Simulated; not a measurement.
A set of 12 reactions (ligand exchange), with CCSD(T)/CBS values in kJ/mol:

```
                                                                        reaction      ΔE
                                  `CO[SiH](F)C#N` + H–F → `N#C[SiH](F)F` + CH₃OH   -22.6
`[SiH3][SiH2][InH2]` + `[CH3][AlH][OH]` → `[CH3][AlH][O][SiH2][SiH3]` + `[InH3]`   -56.9
                               `F[SiH2]NP` + `O[SiH3]` → `[SiH3]OP` + `N[SiH2]F`    -9.2
                               `BC(O)[SiH3]` + `NB(N)O` → `NB(N)O[SiH3]` + `BCO`   -97.1
     `C=C[SiH2]S[SiH](F)F` + `O[SiH](F)F` → `C=C[SiH2]O[SiH](F)F` + `F[SiH](F)S`   -40.1
                                 `B[CH](Cl)[GaH2]` + H₂S → `[SH][GaH2]` + `BCCl`   -60.2
                                    `B[AsH]CO` + `CCNC` → `BN(C)CC` + `OC[AsH2]`  -129.0
                 `S=C[CH2][GeH3]` + `O[SiH](O)F` → `O[SiH](F)[O][GeH3]` + `CC=S`   -43.9
                           `F[SiH2]OC[SiH3]` + `OCS` → `[SiH3]OCS` + `CO[SiH2]F`  -106.2
                        `[F][Zn][CH2][SiH3]` + CH₃OH → `C[O][Zn][F]` + `C[SiH3]`   -16.6
                             `CO[SiH2]N[SiH2]F` + H₂S → `CO[SiH2]S` + `N[SiH2]F`     9.7
                                    `[NH2][Sn][Cl]` + HBr → `[Cl][Sn][Br]` + NH₃  -100.1
```

Computed with an electronic-structure code on PBE0-D4/def2-TZVP structures; ΔE is electronic, products minus reactants. CBS: MP2 limit from def2 TZ/QZ plus the TZ coupled-cluster correction, frozen cores. This one scheme is used for every species. DFT in def2-TZVPP. B3LYP here is the variant with VWN-RPA as its local correlation; programs differ in this. Elements past krypton have def2 core potentials. For As, Br, Ga, Ge, In, Sn outer-core shells are correlated without core-valence functions, which leaves a few kJ/mol of doubt a bond. Scalar relativity is left out up to krypton. Each species was taken in one conformer, which may not be the lowest. Close contacts that the SMILES don't draw, and that count in the energies: O···B 1.68 Å in `BCO`; Ga···Cl 2.52 Å in `B[CH](Cl)[GaH2]`.

Question: Give the mean, mean absolute and largest difference (level minus CCSD(T)/CBS, kJ/mol) for: PBE-D4, r2SCAN-D4, PBE0-D4, B3LYP-D4, ωB97X-V, r2SCAN, PBE0, B3LYP, HF/def2-TZVPP, SCS-MP2/def2-TZVPP, CCSD(T)/def2-TZVPP, HF/def2-QZVPP, HF/CBS(def2), CCSD/CBS(def2). (An estimate is asked.)

Answer: the program gave:
| level | mean | mean absolute | largest |
| --- | --- | --- | --- |
| PBE-D4 | 5.3 | 8.3 | 16.4 |
| r2SCAN-D4 | -0.5 | 2.0 | -5.0 |
| PBE0-D4 | 2.9 | 5.7 | 10.9 |
| B3LYP-D4 | -3.2 | 3.7 | -8.3 |
| ωB97X-V | -2.6 | 3.3 | -11.1 |
| r2SCAN | -0.8 | 2.2 | -6.6 |
| PBE0 | 1.7 | 6.4 | 11.7 |
| B3LYP | -5.4 | 5.7 | -15.4 |
| HF/def2-TZVPP | -15.5 | 18.0 | -48.3 |
| SCS-MP2/def2-TZVPP | -3.7 | 5.0 | -11.3 |
| CCSD(T)/def2-TZVPP | -0.3 | 2.4 | 8.1 |
| HF/def2-QZVPP | -16.7 | 19.4 | -48.4 |
| HF/CBS(def2) | -16.9 | 19.5 | -48.4 |
| CCSD/CBS(def2) | -2.1 | 2.6 | -7.7 |

The largest T1 diagnostic in the set is 0.017, for `C[O][Zn][F]` (customary mark 0.02).

CCSD(T)/CBS is a level of theory with its own doubt, and the functionals carry their triple-zeta basis error, so these figures describe this set and don't rank the functionals.

Wall times of runs on species here (2 to 15 atoms): PBE-D4/def2-TZVPP single point (45 runs), 0.2 to 12 s each on 2 to 4 threads, plus one NVIDIA H100 GPU for 3 of the runs; r2SCAN-D4/def2-TZVPP single point (45 runs), 0.45 to 43 s each on 2 to 4 threads, plus one NVIDIA H100 GPU for 3 of the runs; wB97X-V/def2-TZVPP single point (45 runs), 0.4 s to 1.7 min each on 2 to 4 threads, plus one NVIDIA H100 GPU for 3 of the runs; CCSD(T)/def2-QZVPP single point (9 runs), 0.75 s to 2.7 min each on 2 threads, plus one NVIDIA H100 GPU for 3 of the runs; MP2/def2-QZVPP single point (33 runs), 3.9 to 73 s each on 2 to 4 threads, plus one NVIDIA H100 GPU for 3 of the runs; PBE0-D4/def2-TZVP vibrational analysis (38 runs), 1.2 s to 17 min each on 2 to 4 threads, plus one NVIDIA H100 GPU for one of the runs. They ran on various AMD EPYC, Arm Neoverse and Intel Xeon processors (where recorded). Some hosts and some GPUs were shared with other jobs. The program was a development build.
